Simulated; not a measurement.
Program: an electronic-structure code.

input.yaml

```yaml
crystal:
  periodic: [false, false, false]
  atoms:
    - { symbol: C, position_ang: [-0.9233, 1.0791, 0.5092] }
    - { symbol: Si, position_ang: [0.4954, -0.0029, 0.554] }
    - { symbol: C, position_ang: [0.5869, -1.1443, -0.8964] }
    - { symbol: Cl, position_ang: [-0.7402, -2.1848, -0.9493] }
    - { symbol: Cl, position_ang: [0.757, -0.2231, -2.4099] }
    - { symbol: H, position_ang: [-0.9533, 1.7743, -0.3952] }
    - { symbol: H, position_ang: [-0.9672, 1.7832, 1.3762] }
    - { symbol: H, position_ang: [-1.8681, 0.5728, 0.4783] }
    - { symbol: H, position_ang: [0.4592, -0.7547, 1.87] }
    - { symbol: H, position_ang: [1.7308, 0.8359, 0.6776] }
    - { symbol: H, position_ang: [1.4881, -1.7925, -0.7938] }
basis:
  gaussian: { orbitals: def2-mTZVP }
hamiltonian:
  xc: pbe0
neb:
  order_check: false
  images: 7
  f_tol: 0.05
  max_iterations: 8
  initial_path: idpp
  final_atoms:
    - { symbol: C, position_ang: [-0.9233, 1.0791, 0.5092] }
    - { symbol: Si, position_ang: [0.4954, -0.0029, 0.554] }
    - { symbol: C, position_ang: [0.5869, -1.1443, -0.8964] }
    - { symbol: Cl, position_ang: [-0.7402, -2.1848, -0.9493] }
    - { symbol: Cl, position_ang: [0.757, -0.2231, -2.4099] }
    - { symbol: H, position_ang: [-0.9533, 1.7743, -0.3952] }
    - { symbol: H, position_ang: [-0.9672, 1.7832, 1.3762] }
    - { symbol: H, position_ang: [-1.8681, 0.5728, 0.4783] }
    - { symbol: H, position_ang: [0.4592, -0.7547, 1.87] }
    - { symbol: H, position_ang: [1.7308, 0.8359, 0.6776] }
    - { symbol: H, position_ang: [1.4881, -1.7925, -0.7938] }
```

Launched with:

```bash
$ dft run input.yaml --threads 2 --pin off --max-ram 3072MiB --backend cpu --events-out ev --progress --plain --runs-dir out
```

What does the program answer?

The program refused the input.

```
Error: invalid value for `neb.final_atoms`: is identical to crystal.atoms — the two endpoints must differ for a path to exist
```

Cost: the PBE0/def2-mTZVP path search behind this (11 atoms in its input) lasted 0.02 s of wall time on 2 threads of AMD EPYC 9R45 (Zen 5). The host was shared with other jobs. The program was a development build.
